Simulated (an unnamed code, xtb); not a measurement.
One start, two levels: [Cl5Si2]+ (intended: bonds 5 Cl–Si, 1 Si–Si), bond Si4-Cl5 stretched by 0.9 A.

```xyz
7

Cl     1.8222     1.1882    -1.9114
Si     0.0947     0.8859    -1.0381
Cl    -1.3914     2.0484    -1.5602
Si    -0.2017    -0.8183     0.6600
Cl     1.3817     0.0774     2.9128
Cl    -2.1565    -0.8497     1.0608
Cl     0.4509    -2.5319    -0.1240
```
Charge +1, spin multiplicity 1.

With GFN2-xTB (xtb 6.7.1) the first stationary point (very flat minimum (lowest mode 2i cm⁻¹; its symmetry is not resolved)) lies 44.3 kcal/mol below the start; the intended bonds are there; point group C1.

Q: What does PBE0-D3(BJ)/def2-TZVP, restricted in the unnamed code give from the same start?

A: The same connectivity: the first stationary point (very flat minimum (lowest mode 3i cm⁻¹; its symmetry is not resolved)) lies 66.1 kcal/mol below the start; the intended bonds are there; point group C1.
Bonds (Å): Cl1–Si2 1.971, Si2–Cl3 1.970, Si2–Si4 2.382, Si4–Cl5 2.001, Si4–Cl6 1.994, Si4–Cl7 1.998; angles (°): Cl1–Si2–Cl3 115.8, Cl1–Si2–Si4 120.9, Cl3–Si2–Si4 123.3, Si2–Si4–Cl5 102.6, Si2–Si4–Cl6 105.6, Si2–Si4–Cl7 103.9, Cl5–Si4–Cl6 114.4, Cl5–Si4–Cl7 114.1, Cl6–Si4–Cl7 114.5.  Bonds are judged by distance (1.2 times the sum of covalent radii, 1.32 for bridging hydrogen, 1.5 where pieces are held stiffly; atoms across a flat four-ring of two O, N, S or halogen bridges, and doubly bridged s-block atoms, are not joined).
